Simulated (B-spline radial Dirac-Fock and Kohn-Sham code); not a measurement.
# Levels of muonic ¹⁸⁴W

Nucleus: ¹⁸⁴W, uniformly charged sphere, rms radius 5.3658 fm (measured, Angeli and Marinova 2013).

Method: the Dirac equation of a negative muon with reduced mass in the field of a spherical finite nucleus, with the Uehling potential to all orders; nuclear polarisation, deformation, hyperfine structure, self-energy, higher-order vacuum polarisation, relativistic recoil and electron screening are left out. Computed with a radial B-spline solver. For strongly deformed nuclei the low levels mix with nuclear rotations, which this model lacks.

| level | binding (keV) | point nucleus, no QED (keV) | vacuum polarisation (keV) | ⟨r⟩ (fm) |
| --- | --- | --- | --- | --- |
| 1s1/2 | 9160 | 16720 | 58.700 | 8.6 |
| 2s1/2 | 3014 | 4266 | 15.893 | 26.3 |
| 2p1/2 | 3954 | 4266 | 26.115 | 16.8 |
| 2p3/2 | 3812 | 3922 | 24.080 | 17.6 |
| 3s1/2 | 1462 | 1856 | 6.019 | 54.4 |
| 3p1/2 | 1751 | 1856 | 8.547 | 42.1 |
| 3p3/2 | 1714 | 1754 | 8.115 | 43.1 |
| 3d3/2 | 1760 | 1754 | 7.954 | 34.9 |
| 3d5/2 | 1732 | 1725 | 7.526 | 35.7 |
| 4d3/2 | 987.5 | 985.0 | 3.413 | 70.3 |
| 4d5/2 | 975.5 | 972.6 | 3.250 | 71.4 |
| 4f5/2 | 975.5 | 972.6 | 2.816 | 61.0 |
| 4f7/2 | 969.4 | 966.7 | 2.749 | 61.6 |

Q: By how much does the finite nuclear size lower the 1s binding energy?

A: By 7618 keV, 45.56 % of the point-nucleus value (point value plus vacuum polarisation less the binding energy). The 1s orbit has ⟨r⟩ = 8.6 fm.
